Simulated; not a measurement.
Consider the redistribution: `[GeH3][O][GeH3]` + `[CH3][Ge]([OH])([OH])[SiH3]` → `[CH3][Ge]([OH])([OH])[GeH3]` + `[SiH3][O][GeH3]`.

Computed with an electronic-structure code on PBE0-D4/def2-TZVP structures; ΔE is electronic, products minus reactants. CCSD(T)/CBS adds triple-zeta CCSD(T) − MP2 to the extrapolated MP2 energy (def2 sets, frozen cores). DFT in def2-TZVPP. B3LYP here is the variant with VWN-RPA as its local correlation; programs differ in this. For Ge outer-core shells are correlated without core-valence functions, which leaves a few kJ/mol of doubt a bond. Scalar relativity is left out up to krypton. One conformer a species, not always the lowest.

`[GeH3][O][GeH3]`:

Z-matrix (Å, degrees):
```
Ge
O 1 1.773
H 1 1.533 2 105.7
H 1 1.541 2 109.2 3 119.8
H 1 1.541 2 109.2 3 -119.8
Ge 2 1.773 1 127.5 3 180.0
H 6 1.533 2 105.7 1 180.0
H 6 1.541 2 109.2 1 60.1
H 6 1.541 2 109.2 1 -60.2
```

`[CH3][Ge]([OH])([OH])[SiH3]`:

Z-matrix (Å, degrees):
```
C
Ge 1 1.940
H 1 1.092 2 109.2
H 1 1.091 2 110.1 3 119.1
H 1 1.090 2 110.5 3 -120.2
O 2 1.788 1 103.2 3 -54.0
O 2 1.788 1 111.3 3 61.8
Si 2 2.389 1 118.7 3 -178.2
H 6 0.960 2 112.5 1 177.4
H 7 0.961 2 112.4 1 -53.1
H 8 1.487 2 109.4 1 52.9
H 8 1.486 2 109.4 1 172.2
H 8 1.486 2 110.5 1 -67.2
```

`[CH3][Ge]([OH])([OH])[GeH3]`:

Cartesian coordinates in Å:
```
C -1.592 0.982 -0.759
Ge -0.393 -0.167 0.222
O -0.672 0.231 1.941
O -0.962 -1.826 -0.114
Ge 1.996 -0.034 -0.247
H -1.355 2.028 -0.568
H -1.518 0.782 -1.828
H -2.611 0.778 -0.427
H -0.072 -0.213 2.543
H -0.399 -2.511 0.253
H 2.747 -1.031 0.657
H 2.293 -0.395 -1.711
H 2.537 1.376 0.039
```

`[SiH3][O][GeH3]`:

Z-matrix (Å, degrees):
```
Si
O 1 1.633
H 1 1.484 2 108.2
H 1 1.490 2 111.0 3 120.0
H 1 1.490 2 111.0 3 -120.0
Ge 2 1.776 1 134.7 3 179.5
H 6 1.532 2 105.5 1 -179.4
H 6 1.538 2 108.4 1 60.7
H 6 1.538 2 108.4 1 -59.6
```

```
             level  ΔE (kJ/mol)  difference from CCSD(T)/CBS
            PBE-D4        -75.6                          8.5
         r2SCAN-D4        -82.6                          1.5
           PBE0-D4        -79.5                          4.6
          B3LYP-D4        -84.0                          0.1
           ωB97X-V        -78.8                          5.3
            B2PLYP        -83.5                          0.6
            r2SCAN        -82.7                          1.4
              PBE0        -79.6                          4.5
             B3LYP        -84.2                         -0.1
     HF/def2-TZVPP        -86.0                         -1.9
    MP2/def2-TZVPP        -84.4                         -0.3
CCSD(T)/def2-TZVPP        -80.8                          3.3
     HF/def2-QZVPP        -87.2                         -3.1
    MP2/def2-QZVPP        -86.7                         -2.6
SCS-MP2/def2-QZVPP        -84.3                         -0.2
    CCSD/CBS(def2)        -86.0                         -1.9
       CCSD(T)/CBS        -84.1                            0
```

Largest T1 diagnostic among the species: 0.012.

From PBE to PBE0 (25 % exact exchange), in def2-TZVPP and without D4, ΔE moves by −3.9 kJ/mol.

CCSD(T)/CBS has its own doubt, a few kJ/mol and more with outer-core shells, so smaller differences from it don't rank the levels.

Wall-clock times of runs on species here (9 to 13 atoms): PBE0-D4/def2-TZVPP single point (4 runs), 1.8 to 13 s each on 2 to 4 threads, plus one NVIDIA H100 GPU for 2 of the runs; r2SCAN-D4/def2-TZVPP single point (4 runs), 2.4 to 12 s each on 2 to 4 threads, plus one NVIDIA H100 GPU for 2 of the runs; PBE-D4/def2-TZVPP single point (4 runs), 1.7 to 16 s each on 2 to 4 threads, plus one NVIDIA H100 GPU for 2 of the runs; MP2/def2-QZVPP single point (4 runs), 5.5 to 21 s each on 2 to 4 threads, plus one NVIDIA H100 GPU for 2 of the runs; CCSD(T)/def2-TZVPP single point (4 runs), 5.5 s to 2.1 min each on 2 to 4 threads, plus one NVIDIA H100 GPU for 2 of the runs; PBE0-D4/def2-TZVP vibrational analysis (2 runs), 61 s to 1.8 min each on 2 to 4 threads. They ran on AMD EPYC 7R13 or Arm Neoverse V1 (where recorded). Some hosts and some GPUs were shared, so the times are rough. The program was a development build.
